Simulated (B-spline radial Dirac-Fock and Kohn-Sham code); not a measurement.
# EELS cross sections of the Hs P1 edge

System: atomic hassium, configuration [Rn] 5f14 6d6 7s2 (predicted ground configuration). Method: the first Born approximation with generalised oscillator strengths from a Dirac-Hartree-Slater potential (longitudinal and transverse terms; continuum final states only, so no white lines or fine structure). Computed with a radial finite-basis atomic code. The edge is taken at 110.7 eV (orbital energy of the model).

Generalised oscillator strength df/dE of the whole subshell in 10⁻³ per eV, against momentum transfer:

```
q (1/a₀)  3 eV above  10 eV above  80 eV above  125 eV above
  0.0400        3.38         2.65        0.777         0.498
  0.0527        3.39         2.66        0.778         0.498
  0.0695        3.40         2.67        0.780         0.499
  0.0916        3.43         2.70        0.783         0.500
   0.121        3.48         2.74        0.789         0.503
   0.159        3.56         2.81        0.799         0.507
   0.210        3.70         2.93        0.817         0.514
   0.277        3.95         3.15        0.849         0.527
   0.365        4.37         3.52        0.907         0.551
   0.481        5.07         4.16         1.01         0.593
   0.634        6.22         5.23         1.21         0.674
   0.836        7.99         6.95         1.61         0.834
    1.10        10.4         9.45         2.42          1.17
    1.45        12.6         12.2         4.11          1.91
    1.91        12.6         13.1         7.25          3.52
    2.52        8.32         9.26         10.9          6.26
    3.33        2.42         2.90         9.97          7.59
    4.39       0.109        0.150         3.88          4.02
    5.78      0.0193       0.0352        0.868          1.32
    7.62     0.00337      0.00367       0.0475         0.129
    10.0     0.00523      0.00719       0.0219        0.0289
    13.2    8.10e-05     0.000227      0.00469        0.0115
    17.5    4.57e-05     4.83e-05     0.000109      0.000208
    23.0    4.60e-05     6.04e-05     0.000155      0.000238
    30.3    4.62e-07     2.04e-06     1.52e-05      2.30e-05
    40.0    1.15e-06     1.42e-06     3.69e-06      4.59e-06
```

As q goes to zero the values tend to the optical oscillator strength. At 125 eV above the edge the largest value on this grid is at q = 3.33 per a₀; a free electron at rest would take up the loss of 236 eV at q = 4.16 per a₀, where the Bethe ridge forms once the loss is well above the edge energy.
